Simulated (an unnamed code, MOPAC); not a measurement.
System: CuH (charge 0, singlet). SMILES: [CuH]
Geometry: optimised at B3LYP-D3(BJ)/def2-TZVP (unnamed code).

Unscaled harmonic wavenumbers (cm⁻¹) in rising order, each level at its own minimum reached from this structure; the order of modes can differ between levels, and a negative number is imaginary. B3LYP-D3(BJ)/def2-TZVP (unnamed code): 1861.

PM6 (MOPAC): 2440. Zero-point energy 3.5 against 2.7 kcal/mol; where all levels lie over 400 cm⁻¹, the wavenumbers are on average 1.311 times those of B3LYP-D3(BJ)/def2-TZVP.

HF/3-21G (unnamed code): 2163. Zero-point energy 3.1 against 2.7 kcal/mol; where all levels lie over 400 cm⁻¹, the wavenumbers are on average 1.162 times those of B3LYP-D3(BJ)/def2-TZVP.

HF/6-31G* with LANL2DZ past Ar (unnamed code): 1660. Zero-point energy 2.4 against 2.7 kcal/mol; where all levels lie over 400 cm⁻¹, the wavenumbers are on average 0.892 times those of B3LYP-D3(BJ)/def2-TZVP.

B3LYP/6-31G* with LANL2DZ past Ar (unnamed code): 1825. Zero-point energy 2.6 against 2.7 kcal/mol; where all levels lie over 400 cm⁻¹, the wavenumbers are on average 0.980 times those of B3LYP-D3(BJ)/def2-TZVP.
